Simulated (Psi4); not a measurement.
Input for Psi4:
```
memory 2 GB

molecule mol {
0 2
C    -1.130142    0.005665   -0.007111
Si    0.812618   -0.004074    0.005113
H    -1.529874   -0.600882   -0.821809
H    -2.001298    2.226878   -0.278694
H    -1.539806   -0.391388    0.923449
}

set {
  basis sto-3g
  reference uhf
  stability_analysis follow
  scf_type pk
}

energy('scf')
print_variables()
```

### Question
What total energy does Psi4 1.11 with HF/STO-3G give?

### Answer
-324.4844 Eh

### Question
Estimate the nuclear repulsion energy that HF/STO-3G returns for this input.

### Answer
38.5394 Eh

One C–H bond is stretched to 2.2 times its length here, and the total energy belongs to a strongly spin-contaminated UHF solution (⟨S²⟩ = 1.597, against 0.75 for a pure doublet). It is stable in the stability analysis, which doesn't prove it the lowest. The nuclear repulsion energy depends on the geometry alone.
